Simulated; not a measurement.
Born–Oppenheimer molecular dynamics of FH₅N₂OSi (10 atoms, charge 0, multiplicity 1). It goes on from the last frame of an earlier run, with new velocities.

The calculation used an electronic-structure code, RKS revPBE-D4/6-31G.

- ensemble: NVT, Langevin thermostat
- time step: 0.5 fs
- steps asked: 100
- set temperature: 1500 K
- friction: 0.02 /fs
- seed: 188686

Frames 1 fs apart, positions in Å, forces in eV/Å.

Velocities at 30 fs (Å/ps):

```
Si 8.80 0.35 7.22
F 3.98 -3.14 5.70
O -9.14 -7.08 1.51
H -17.47 -21.42 27.80
N 6.30 7.56 -8.31
H 31.04 -2.67 -25.35
H -5.68 -14.51 -11.72
N 2.61 -3.61 5.97
H -6.96 -19.07 -33.15
H -2.14 -8.19 -32.35
```

```xyz
10
Properties=species:S:1:pos:R:3:forces:R:3 time_fs=30 energy_less_start_eV=0.677 T=651
Si -0.030 -0.074 -0.046 2.18 -0.36 -1.53
F 0.376 -0.404 1.536 0.30 0.39 1.86
O 1.662 -0.138 -0.709 -4.41 -0.52 -2.33
H 2.316 0.083 -0.108 2.92 0.81 2.61
N -0.809 1.385 -0.616 -2.31 -3.21 0.88
H -1.831 1.507 -0.581 0.74 0.18 -0.05
H -0.251 2.153 -0.623 1.71 3.36 -0.40
N -1.059 -1.386 -0.432 -0.64 1.22 -0.72
H -0.737 -2.332 -0.481 -0.38 -0.63 -0.09
H -1.862 -1.024 -0.951 -0.12 -1.24 -0.24
10
Properties=species:S:1:pos:R:3:forces:R:3 time_fs=31 energy_less_start_eV=0.561 T=829
Si -0.022 -0.074 -0.038 1.60 -0.34 -1.71
F 0.382 -0.408 1.542 0.30 0.40 1.88
O 1.651 -0.146 -0.708 -2.70 0.00 -1.12
H 2.313 0.066 -0.066 1.60 0.31 1.36
N -0.804 1.388 -0.624 -1.00 -3.81 0.97
H -1.794 1.506 -0.609 -0.75 0.31 -0.01
H -0.251 2.153 -0.632 1.99 3.63 -0.41
N -1.056 -1.387 -0.425 -1.00 0.44 -1.20
H -0.745 -2.354 -0.515 -0.44 0.25 0.08
H -1.860 -1.043 -0.984 0.40 -1.18 0.17
10
Properties=species:S:1:pos:R:3:forces:R:3 time_fs=32 energy_less_start_eV=0.466 T=901
Si -0.012 -0.073 -0.029 1.02 -0.30 -1.83
F 0.390 -0.411 1.550 0.30 0.41 1.88
O 1.640 -0.155 -0.707 -0.48 0.58 0.62
H 2.325 0.047 -0.007 -0.21 -0.27 -0.46
N -0.800 1.387 -0.629 1.69 -2.59 1.02
H -1.759 1.512 -0.638 -2.44 0.42 -0.02
H -0.241 2.182 -0.639 1.06 2.11 -0.36
N -1.054 -1.388 -0.417 -1.16 -0.50 -1.66
H -0.753 -2.377 -0.548 -0.44 1.08 0.34
H -1.850 -1.071 -1.020 0.65 -0.96 0.46
10
Properties=species:S:1:pos:R:3:forces:R:3 time_fs=33 energy_less_start_eV=0.492 T=886
Si -0.002 -0.073 -0.020 0.44 -0.27 -1.97
F 0.398 -0.412 1.557 0.30 0.40 1.91
O 1.632 -0.164 -0.707 0.88 0.86 1.70
H 2.332 0.027 0.047 -1.19 -0.53 -1.61
N -0.795 1.386 -0.634 3.52 -0.71 1.03
H -1.745 1.524 -0.665 -2.88 0.43 -0.04
H -0.216 2.224 -0.653 -0.24 0.05 -0.27
N -1.052 -1.388 -0.411 -0.95 -1.09 -1.77
H -0.765 -2.385 -0.578 -0.25 1.35 0.62
H -1.818 -1.108 -1.054 0.37 -0.50 0.40
10
Properties=species:S:1:pos:R:3:forces:R:3 time_fs=34 energy_less_start_eV=0.594 T=873
Si 0.006 -0.073 -0.013 -0.04 -0.21 -2.05
F 0.406 -0.412 1.565 0.27 0.40 1.84
O 1.628 -0.173 -0.707 1.46 0.94 2.16
H 2.328 0.012 0.080 -1.48 -0.62 -2.10
N -0.788 1.387 -0.639 3.75 1.03 0.94
H -1.752 1.539 -0.700 -1.88 0.28 -0.01
H -0.179 2.274 -0.661 -1.38 -1.70 -0.17
N -1.051 -1.390 -0.406 -1.02 -1.20 -1.96
H -0.780 -2.382 -0.601 0.10 1.10 0.86
H -1.785 -1.156 -1.099 0.21 -0.01 0.47
10
Properties=species:S:1:pos:R:3:forces:R:3 time_fs=35 energy_less_start_eV=0.733 T=848
Si 0.013 -0.074 -0.008 -0.39 -0.12 -2.03
F 0.414 -0.413 1.575 0.22 0.41 1.68
O 1.624 -0.183 -0.705 1.56 0.93 2.13
H 2.317 0.000 0.085 -1.36 -0.61 -2.07
N -0.780 1.389 -0.644 3.08 2.01 0.83
H -1.767 1.549 -0.736 -0.57 0.05 0.10
H -0.156 2.317 -0.663 -1.95 -2.64 -0.11
N -1.050 -1.391 -0.400 -1.11 -1.17 -2.10
H -0.796 -2.373 -0.614 0.54 0.56 1.11
H -1.747 -1.215 -1.144 -0.03 0.57 0.47
10
Properties=species:S:1:pos:R:3:forces:R:3 time_fs=36 energy_less_start_eV=0.839 T=853
Si 0.018 -0.076 -0.002 -0.74 -0.01 -2.04
F 0.421 -0.413 1.585 0.17 0.42 1.51
O 1.620 -0.194 -0.702 1.13 0.79 1.55
H 2.296 -0.016 0.063 -0.73 -0.48 -1.49
N -0.772 1.393 -0.650 2.21 2.41 0.73
H -1.781 1.561 -0.771 0.57 -0.17 0.26
H -0.141 2.339 -0.662 -2.13 -2.96 -0.11
N -1.053 -1.390 -0.393 -1.34 -0.65 -2.25
H -0.810 -2.353 -0.610 1.04 -0.45 1.28
H -1.703 -1.278 -1.193 -0.17 1.10 0.55
10
Properties=species:S:1:pos:R:3:forces:R:3 time_fs=37 energy_less_start_eV=0.885 T=831
Si 0.024 -0.077 0.002 -1.05 0.05 -2.08
F 0.427 -0.413 1.594 0.13 0.44 1.34
O 1.617 -0.204 -0.702 0.05 0.52 0.38
H 2.269 -0.026 0.019 0.50 -0.21 -0.28
N -0.760 1.397 -0.655 1.19 2.35 0.60
H -1.787 1.574 -0.808 1.40 -0.43 0.44
H -0.150 2.341 -0.667 -1.86 -2.78 -0.09
N -1.056 -1.391 -0.384 -1.61 -0.28 -2.57
H -0.807 -2.341 -0.596 1.32 -1.10 1.41
H -1.672 -1.331 -1.232 -0.07 1.43 0.85
10
Properties=species:S:1:pos:R:3:forces:R:3 time_fs=38 energy_less_start_eV=0.836 T=861
Si 0.030 -0.075 0.007 -1.32 0.03 -2.19
F 0.432 -0.411 1.602 0.11 0.46 1.22
O 1.614 -0.215 -0.705 -1.46 0.12 -1.11
H 2.252 -0.036 -0.031 2.09 0.19 1.26
N -0.748 1.404 -0.660 0.13 1.25 0.57
H -1.776 1.581 -0.843 1.57 -0.62 0.55
H -0.186 2.311 -0.675 -0.90 -1.58 -0.09
N -1.059 -1.392 -0.377 -1.51 -0.32 -2.69
H -0.787 -2.341 -0.566 1.31 -1.11 1.51
H -1.644 -1.373 -1.256 -0.03 1.57 0.97
10
Properties=species:S:1:pos:R:3:forces:R:3 time_fs=39 energy_less_start_eV=0.838 T=992
Si 0.036 -0.071 0.010 -1.53 -0.08 -2.21
F 0.437 -0.411 1.608 0.08 0.50 1.08
O 1.610 -0.226 -0.711 -2.73 -0.23 -2.23
H 2.256 -0.046 -0.086 3.39 0.55 2.39
N -0.736 1.413 -0.663 -1.43 -1.31 0.63
H -1.756 1.580 -0.880 1.45 -0.75 0.60
H -0.227 2.264 -0.685 0.83 1.02 -0.13
N -1.064 -1.394 -0.373 -0.96 -0.86 -2.58
H -0.756 -2.356 -0.525 0.96 -0.35 1.55
H -1.618 -1.399 -1.269 -0.07 1.51 0.90
10
Properties=species:S:1:pos:R:3:forces:R:3 time_fs=40 energy_less_start_eV=0.906 T=883
Si 0.040 -0.066 0.012 -1.58 -0.15 -2.14
F 0.442 -0.411 1.615 0.02 0.53 0.94
O 1.606 -0.235 -0.716 -2.26 -0.13 -1.73
H 2.295 -0.052 -0.125 2.85 0.43 1.82
N -0.725 1.423 -0.666 -3.06 -5.11 0.92
H -1.722 1.576 -0.914 0.79 -0.76 0.53
H -0.256 2.219 -0.698 3.16 4.74 -0.28
N -1.071 -1.393 -0.372 -0.07 -1.47 -1.95
H -0.721 -2.373 -0.462 0.40 0.60 1.41
H -1.591 -1.413 -1.271 -0.25 1.30 0.48
10
Properties=species:S:1:pos:R:3:forces:R:3 time_fs=41 energy_less_start_eV=0.827 T=900
Si 0.044 -0.062 0.013 -1.68 -0.15 -1.91
F 0.445 -0.412 1.623 -0.05 0.57 0.72
O 1.599 -0.241 -0.721 -0.28 0.28 -0.37
H 2.353 -0.061 -0.143 0.87 -0.02 0.34
N -0.718 1.430 -0.670 -2.62 -6.48 1.34
H -1.683 1.565 -0.937 -0.39 -0.63 0.26
H -0.262 2.214 -0.716 3.90 5.90 -0.38
N -1.079 -1.394 -0.372 0.97 -1.64 -0.79
H -0.683 -2.378 -0.383 -0.16 1.21 1.03
H -1.568 -1.415 -1.264 -0.56 0.96 -0.25
```

Of the whole run (50 fs, mean temperature of the second half 831 K): The mean temperature of the second half is 45 % below the set value. A run of 0.05 ps of so small a system gives no equilibrium averages. Limits of this set-up: no polarisation functions.

The run took 4.1 min on 1 thread of Arm Neoverse V2, with other jobs on the host, peak memory 0.11 GiB.
